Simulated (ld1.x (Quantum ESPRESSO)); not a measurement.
**Scattering properties, PAW potential for He (Z = 2)**

| Item | Value |
| --- | --- |
| Element | helium (He) |
| Generator | ld1.x (Quantum ESPRESSO) 7.5 |
| Type | PAW |
| Functional | PBE |
| Relativity | fully relativistic |
| Frozen core | none |
| Valence charge | 2 |
| Reference configuration | 1s1.75 (charge +0.25) |
| Partial waves | 1s (bound): rcut 0.60, rcutus 0.65 bohr; 1s channel at 1.5 Ry: rcut 0.60, rcutus 0.65 bohr; 2p channel at -0.1 Ry: rcut 0.40, rcutus 0.50 bohr |
| Local potential | all-electron potential smoothed inside 0.40 bohr (lloc = -1) |
| Core correction | none |
| Augmentation charge | PSQ, radius 0.35 bohr |

Open shells are filled in proportion to 2j + 1 (rel_dist='average').

The phase is arctan(r·u′/u) with u = r·R(r), unwrapped; energies in Ry, scanned from -4 to 5 Ry. A pole is an energy at which the radial function vanishes at the test radius. The pseudo phase is shifted by a multiple of π to meet the all-electron one at the reference energy, and phase errors are pseudo minus all-electron; the curves can meet again beyond the range given. Levels narrower than the energy grid can be missing from the lists of poles.

| channel | radius (bohr) | reference energy (Ry) | poles, all-electron | poles, pseudo | unbroken range about the reference energy with phases within 0.05 rad | phase error 1 Ry above the reference energy (rad) |
| --- | --- | --- | --- | --- | --- | --- |
| s | 0.70 | -1.55 | none | none | the whole range | +0.000 |
| p1/2 | 0.70 | -0.10 | none | none | the whole range | -0.000 |
| p3/2 | 0.70 | -0.10 | none | none | the whole range | +0.000 |

The ghost test of this file was not conclusive.

Phases in the p3/2 channel:

```
E (Ry)  all-electron  pseudo
 -4.00         1.099   1.099
 -3.52         1.089   1.089
 -3.04         1.078   1.078
 -2.56         1.066   1.066
 -2.08         1.054   1.054
 -1.60         1.041   1.041
 -1.12         1.027   1.027
 -0.64         1.012   1.012
 -0.16         0.997   0.997
  0.32         0.980   0.980
  0.80         0.962   0.962
  1.28         0.942   0.942
  1.76         0.921   0.921
  2.24         0.899   0.899
  2.72         0.875   0.875
  3.20         0.848   0.848
  3.68         0.820   0.820
  4.16         0.788   0.788
  4.64         0.754   0.754
```

Cost: the run behind this took 0.83 s of wall time on one thread (processor not recorded).
